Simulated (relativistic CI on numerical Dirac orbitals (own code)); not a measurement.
## Calculated levels, Mt⁶⁶⁺

Calculated at this level of theory: Dirac-Coulomb-Breit CI, separate exchange-only KLI orbitals for each configuration, model QED (radiative potential, 1s self-energy scaled to tabulated hydrogen-like ionisation energies), unscaled Slater integrals (own radial code, finite nucleus).

CI space (outside the closed core [Ar] 3d10): 4s2.4p6.4d7, 4s2.4p6.4d6.4f, 4s2.4p5.4d8, 4s2.4p5.4d7.4f, 4s.4p6.4d8, 4s.4p6.4d7.4f, 4s2.4p6.4d6.5s, 4s2.4p6.4d5.4f.5s, 4s2.4p6.4d6.5p, 4s2.4p5.4d7.5s, 4s2.4p6.4d6.5f, 4s2.4p6.4d5.5s.5p, 4p6.4d8.4f, 4s2.4p6.4d6.6s, 4s.4p6.4d7.5s, 4p6.4d9, 4p5.4d10, 4p5.4d9.4f, 4s2.4p6.4d5.5s2, 4s2.4p6.4d4.4f.5s2, 4s2.4p5.4d5.4f.5s2, 4s.4p6.4d5.4f.5s2, 4p6.4d8.5s, 4p5.4d9.5s, 4p5.4d8.4f.5s, 4p6.4d7.5s2, 4p6.4d6.4f.5s2, 4p5.4d8.5s2, 4p5.4d7.4f.5s2. Double excitations out of closed p, d and f shells are left out; levels of such configurations are missing from the list, as are those of other unlisted configurations, and high levels can miss mixing partners.

The lowest level is 4s2.4p6.4d7 4F_9/2, with 52 % of that term; Hund's rules for 4s2.4p6.4d7 give 4F with J = 9/2, in agreement.

| No. | Configuration | Term | J | E (eV) | % | Lifetime (s) |
| --- | --- | --- | --- | --- | --- | --- |
| 1 | 4s2.4p6.4d7 | 4F | 9/2 | 0.000 | 52 |  |
| 2 | 4s2.4p6.4d7 | 2P | 3/2 | 9.302 | 49 |  |
| 3 | 4s2.4p6.4d7 | 2D | 5/2 | 15.746 | 53 | 1.29e-01 |
| 4 | 4s2.4p6.4d7 | 4F | 7/2 | 131.835 | 80 | 3.31e-08 |
| 5 | 4s2.4p6.4d7 | 4F | 9/2 | 136.208 | 41 | 6.13e-08 |
| 6 | 4s2.4p6.4d7 | 4P | 3/2 | 139.177 | 38 | 3.49e-08 |
| 7 | 4s2.4p6.4d7 | 4P | 5/2 | 140.677 | 55 | 6.03e-08 |
| 8 | 4s2.4p6.4d7 | 2P | 1/2 | 141.483 | 52 | 5.03e-08 |
| 9 | 4s2.4p6.4d7 | 2H | 11/2 | 142.171 | 100 | 7.10e-07 |
| 10 | 4s2.4p6.4d7 | 2F | 7/2 | 147.891 | 63 | 2.88e-07 |
| 11 | 4s2.4p6.4d7 | 2F | 5/2 | 149.946 | 54 | 1.40e-07 |
| 12 | 4s2.4p6.4d7 | 2D | 3/2 | 164.431 | 88 | 1.10e-07 |
| 13 | 4s2.4p6.4d7 | 4F | 5/2 | 268.702 | 70 | 1.91e-08 |
| 14 | 4s2.4p6.4d7 | 4P | 3/2 | 271.782 | 37 | 2.23e-08 |
| 15 | 4s2.4p6.4d7 | 2H | 9/2 | 275.071 | 54 | 3.61e-08 |
| 16 | 4s2.4p6.4d7 | 4P | 1/2 | 275.995 | 52 | 2.96e-08 |
| 17 | 4s2.4p6.4d7 | 2G | 7/2 | 276.668 | 48 | 3.60e-08 |
| 18 | 4s2.4p6.4d7 | 2D | 5/2 | 294.691 | 63 | 3.14e-08 |
| 19 | 4d6(3F).4f | 4G° | 9/2 | 359.716 | 22 | 7.45e-11 |
| 20 | 4d6(3F).4f | 4F° | 7/2 | 364.719 | 21 | 4.24e-11 |
| 21 | 4d6(3F).4f | 4H° | 11/2 | 364.767 | 21 | 5.52e-10 |
| 22 | 4d6(3F).4f | 4D° | 5/2 | 367.328 | 19 | 8.60e-11 |
| 23 | 4d6(3P).4f | 4D° | 3/2 | 368.119 | 25 | 5.02e-10 |
| 24 | 4d6(3P).4f | 4D° | 1/2 | 368.408 | 55 | 7.67e-11 |
| 25 | 4d6(3F).4f | 2I° | 13/2 | 371.085 | 25 | 2.21e-04 |
| 26 | 4d6(1D).4f | 2F° | 5/2 | 371.193 | 25 | 1.24e-10 |
| 27 | 4d6(3F).4f | 4P° | 3/2 | 373.361 | 18 | 3.92e-11 |
| 28 | 4d6(1D).4f | 2H° | 9/2 | 374.708 | 24 | 1.48e-08 |
| 29 | 4d6(1D).4f | 2G° | 7/2 | 377.822 | 22 | 6.73e-10 |
| 30 | 4d6(1S).4f | 2F° | 5/2 | 391.141 | 34 | 4.98e-10 |
| 31 | 4d6(3F).4f | 4H° | 13/2 | 407.138 | 40 | 8.39e-07 |
| 32 | 4d6(3F).4f | 2F° | 7/2 | 408.714 | 30 | 1.98e-11 |
| 33 | 4d6(3F).4f | 4I° | 15/2 | 410.644 | 44 | 2.45e-06 |
| 34 | 4s2.4p6.4d7 | 2D | 3/2 | 411.015 | 49 | 1.50e-08 |
| 35 | 4d6(3F).4f | 4F° | 9/2 | 413.563 | 26 | 4.17e-12 |
| 36 | 4d6(3P).4f | 4G° | 11/2 | 415.524 | 39 | 3.38e-10 |
| 37 | 4d6(3P).4f | 2D° | 3/2 | 416.444 | 31 | 1.60e-11 |
| 38 | 4d6(1G).4f | 2P° | 1/2 | 417.130 | 31 | 7.67e-12 |
| 39 | 4d6(3P).4f | 4F° | 9/2 | 419.037 | 30 | 1.94e-11 |
| 40 | 4d6(3F).4f | 2D° | 5/2 | 426.075 | 20 | 3.13e-12 |
| 41 | 4d6(3F).4f | 4G° | 11/2 | 428.834 | 24 | 9.21e-13 |
| 42 | 4d6(1G).4f | 2D° | 3/2 | 435.405 | 25 | 1.21e-12 |
| 43 | 4s2.4p6.4d6.4f | 2F° | 5/2 | 436.354 | 21 | 1.66e-12 |
| 44 | 4d6(1S).4f | 2F° | 7/2 | 437.112 | 30 | 4.09e-12 |
| 45 | 4d6(1D).4f | 2F° | 7/2 | 438.122 | 22 | 2.07e-12 |

Energies count from the lowest computed level; ° marks odd parity; lifetimes are radiative, by E1, M1, E2, M2, E3 decay to levels of this space only; some are left blank where a channel outside the calculation adds to the decay or the decay crosses a small, uncertain gap. Percentages are summed over parent terms; the parents shown are those of the largest component, closed shells are left out there.

The mean weight of the leading LS term, summed over parents, in these 45 levels is 40 %, and that of the leading jj configuration (from the same eigenvectors) 97 %, so jj coupling describes them better and the LS labels are nominal.

At this charge energies of transitions that change n are usually good to better than 1 %, and those within a shell (Δn = 0) to a few per cent.

LS names give the leading component of a level, which can be under half, so a name can repeat, a term be missing and a line seem to break the LS rules.

The run behind this needed 13 s of wall time on one thread of Arm Neoverse V1. The host was shared with other jobs, which can slow a run.
